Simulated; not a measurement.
Pulling on the In1–H2 bond in H2IIn (SMILES [InH2][I]) (multiplicity 1 held, fragments rigid). Energies count from the point at 1.714 Å.
Geometry at that point (charge 0, multiplicity 1):
```xyz
4

In    -0.7264    -1.1355     0.1996
H     -0.0696    -2.1741     1.3945
H     -2.1191    -1.2475    -0.7931
I      0.7129     1.1144    -0.1958
```

R- and RO- levels are restricted; in cc, def2 and unpolarised 6-31G sets they are followed outwards from rest. Active spaces are followed from a long bond inwards. Levels need not reach the same state.

Frozen-core correlation. Filled d and f shells under p-block atoms count as core.

Programs: an electronic-structure code with Gaussian orbitals.  In def2 rows elements past Kr take small-core potentials, without spin–orbit coupling.

R-PBE/def2-TZVPP gives 4.019 eV for the energy at R = 5.485 Å.

Question: Where do these levels fall relative to PBE: R-r2SCAN/def2-TZVPP, R-B3LYP/def2-TZVPP, R-wB97X-V/def2-TZVPP, R-MP2/def2-TZVPP, R-CCSD(T)/def2-TZVPP, SC-NEVPT2 on CASSCF(2,2)/def2-TZVPP, FIC-MRCISD+Q on CASSCF(2,2)/def2-TZVPP.

Answer: R-r2SCAN/def2-TZVPP 0.397; R-B3LYP/def2-TZVPP 0.455; R-wB97X-V/def2-TZVPP 1.953; R-MP2/def2-TZVPP 0.253; R-CCSD(T)/def2-TZVPP -1.342; SC-NEVPT2 on CASSCF(2,2)/def2-TZVPP -1.055; FIC-MRCISD+Q on CASSCF(2,2)/def2-TZVPP -0.912 eV. 4 of 7 lie above PBE; the widest gap is to R-wB97X-V/def2-TZVPP. With the bond pulled this far, restricted CCSD(T) breaks down: its value, below both multireference levels, is a failure of the method and not the bond's true energy.

Doubts at one or more of the structures used: a restricted determinant that unrestricted orbitals would lower (R-PBE/def2-TZVPP, R-r2SCAN/def2-TZVPP, R-B3LYP/def2-TZVPP, R-wB97X-V/def2-TZVPP, R-MP2/def2-TZVPP, R-CCSD(T)/def2-TZVPP); other coupled-cluster roots lie near (R-CCSD(T)/def2-TZVPP); T1 above 0.05 (R-CCSD(T)/def2-TZVPP).
